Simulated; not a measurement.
A set of 12 reactions (carbene extrusion), with CCSD(T)/CBS values in kJ/mol:

| reaction | ΔE |
| --- | --- |
| `FCC(Br)I` → `BrCI` + `[CH]F` | 377.1 |
| `CO[SiH2]F` → `[CH2]` (triplet) + `O[SiH2]F` | 379.1 |
| `C[O][W](=[NH])(=[NH])[O]C` → `[CH2]` (triplet) + `C[O][W](=[NH])(=[NH])[OH]` | 385.4 |
| `N[CH2][GeH2][NH2]` → `[CH2]` (triplet) + `[NH2][GeH2][NH2]` | 360.9 |
| `O[CH2][In]([F])[F]` → `[CH2]` (triplet) + `[OH][In]([F])[F]` | 344.6 |
| `CC(Cl)[SiH2]N` → `[CH2]` (triplet) + `N[SiH2]CCl` | 442.7 |
| `C[NH2+][GaH3-]` → `[CH2]` (triplet) + `[NH3+][GaH3-]` | 406.8 |
| `B[SiH2]C(B)F` → `B[SiH2]B` + `[CH]F` | 412.5 |
| `NCCCF` → `[CH]F` + `CCN` | 371.4 |
| `FCC(Br)I` → `FC(Br)I` + `[CH2]` (triplet) | 455.3 |
| `CCC(C)CC(C)C` → `CC(C)CC(C)C` + `[CH2]` (triplet) | 433.2 |
| `C[O][Ge]([OH])([Cl])[Cl]` → `[CH2]` (triplet) + `[OH][Ge]([OH])([Cl])[Cl]` | 382.6 |

Gas-phase electronic energies from the program, PBE0-D4/def2-TZVP geometries. CCSD(T)/CBS is the MP2 limit (def2-TZVPP, def2-QZVPP) plus CCSD(T) − MP2 in def2-TZVPP, frozen cores. This one scheme is used for every species. DFT in def2-TZVPP. B3LYP here is the variant with VWN-RPA as its local correlation; programs differ in this. Triplets are unrestricted, without spin–orbit coupling. Elements past krypton have def2 core potentials. For Br, Ga, Ge, I, In, W outer-core shells are correlated without core-valence functions, which leaves a few kJ/mol of doubt a bond. Scalar relativity is left out up to krypton. Each species was taken in one conformer, which may not be the lowest. Close contacts that the SMILES don't draw, and that count in the energies: F···B 1.87 Å in `B[SiH2]C(B)F`.

Q: Give the mean, mean absolute and largest difference (level minus CCSD(T)/CBS, kJ/mol) for: PBE0-D4, B3LYP-D4, ωB97X-V, ωB97M-V, r2SCAN, PBE0, B3LYP, HF/def2-TZVPP, CCSD(T)/def2-TZVPP, HF/def2-QZVPP, SCS-MP2/def2-QZVPP, HF/CBS(def2), MP2/CBS(def2), CCSD/CBS(def2). (An estimate is asked.)

A: Computed: 
```
             level    mean  mean absolute  largest
           PBE0-D4     4.8            9.1     29.0
          B3LYP-D4    -3.8            5.8    -16.7
           ωB97X-V    10.1           10.1     16.6
           ωB97M-V     2.6            4.6     13.5
            r2SCAN   -12.9           23.3    -37.0
              PBE0    -1.4           10.9     21.0
             B3LYP   -15.3           15.3    -29.4
     HF/def2-TZVPP  -125.5          125.5   -157.6
CCSD(T)/def2-TZVPP    -9.3            9.3    -11.3
     HF/def2-QZVPP  -125.7          125.7   -159.4
SCS-MP2/def2-QZVPP     8.5            8.5     12.1
      HF/CBS(def2)  -125.8          125.8   -159.7
     MP2/CBS(def2)    15.9           15.9     36.3
    CCSD/CBS(def2)    -9.9            9.9    -12.5
```

The largest T1 diagnostic in the set is 0.020, for `C[O][W](=[NH])(=[NH])[OH]` (customary mark 0.02).

CCSD(T)/CBS is a level of theory with its own doubt, and the functionals carry their triple-zeta basis error, so these figures describe this set and don't rank the functionals.

Wall-clock times of runs on species here (3 to 26 atoms): PBE0-D4/def2-TZVPP single point (25 runs), 0.5 to 8.5 s each on 2 to 6 threads, plus one NVIDIA H100 GPU for 4 of the runs; B97M-V/def2-TZVPP single point (21 runs), 1.1 to 15 s each on 2 to 6 threads, plus one NVIDIA H100 GPU for 3 of the runs; CCSD(T)/def2-QZVPP single point (2 runs), 5.5 to 8.5 s each on 2 threads; wB97M-V/def2-TZVPP single point (25 runs), 1.6 to 19 s each on 2 to 6 threads, plus one NVIDIA H100 GPU for 4 of the runs; PBE0-D4/def2-TZVP relaxation (25 runs), 2.4 s to 2.4 min each on 2 to 6 threads, plus one NVIDIA H100 GPU for 6 of the runs; PBE0-D4/def2-TZVP vibrational analysis (19 runs), 1.9 s to 3.4 min each on 2 to 4 threads, plus one NVIDIA H100 GPU for 3 of the runs. They ran on various AMD EPYC, Arm Neoverse and Intel Xeon processors (where recorded). Some hosts and some GPUs were shared with other jobs. The program was a development build.
